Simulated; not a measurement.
The numbers below are computed, except where a source is named.
Question: Lr, configuration [Rn] 5f14 7s2 7p1. Level of theory: Dirac Kohn-Sham, PBEsol, spin-unpolarised, spherical densities, finite nucleus; open shells are shared between the two j in proportion to 2j + 1; Fermi nuclear charge, rms radius 5.95 fm (estimated from 0.836 A^(1/3) + 0.57 fm) (a radial shooting solver on a logarithmic mesh with Libxc functionals). Some entries of the table are withheld. Estimate them.

orbital      occ.  eigenvalue (eV)  r(max) (bohr)  <r> (bohr)
1s1/2           2        -153206.7       0.006499     0.01144
2s1/2           2        -29931.98        0.04046     0.04706
2p1/2           2        -29037.20            (1)     0.03733
2p3/2           4        -22210.65            (2)     0.04918
3s1/2           2        -7817.701         0.1152      0.1234
3p1/2           2        -7394.130         0.1056         (3)
3p3/2           4        -5775.639         0.1262         (4)
3d3/2           4        -5109.493        0.09607      0.1165
3d5/2           6        -4806.033         0.1013      0.1225
4s1/2           2        -2117.531         0.2551      0.2657
4p1/2           2        -1917.278         0.2498      0.2620
4p3/2           4        -1472.041         0.2883      0.3019
4d3/2           4        -1156.793         0.2746      0.2947
4d5/2           6        -1079.204         0.2851      0.3059
4f5/2           6        -663.6732         0.2364      0.2873
4f7/2           8        -641.7406         0.2408      0.2926
5s1/2           2        -496.8980         0.5155      0.5360
5p1/2           2        -412.2376         0.5242      0.5498
5p3/2           4        -293.7003         0.5998      0.6330
5d3/2           4              (5)         0.6308      0.6868
5d5/2           6              (6)         0.6540      0.7148
6s1/2           2         -72.7115          1.074       1.176
6p1/2           2         -46.8508          1.156       1.301
6p3/2           4         -28.3538          1.379       1.585
5f5/2           6         -15.4798         0.7562      0.9760
5f7/2           8         -12.8241         0.7728       1.011
7s1/2           2          -6.5290          2.838       3.337
7p1/2    0.333333              (7)          3.609       4.386
7p3/2    0.666667              (8)          4.483       5.473

Answer: 
(1) 2p1/2 r(max) (bohr): 0.02772
(2) 2p3/2 r(max) (bohr): 0.03820
(3) 3p1/2 <r> (bohr): 0.1149
(4) 3p3/2 <r> (bohr): 0.1361
(5) 5d3/2 eigenvalue (eV): -169.9916
(6) 5d5/2 eigenvalue (eV): -152.6489
(7) 7p1/2 eigenvalue (eV): -2.7423
(8) 7p3/2 eigenvalue (eV): -1.6478

Run time: the run behind this needed 0.3 s on one thread (processor not recorded).
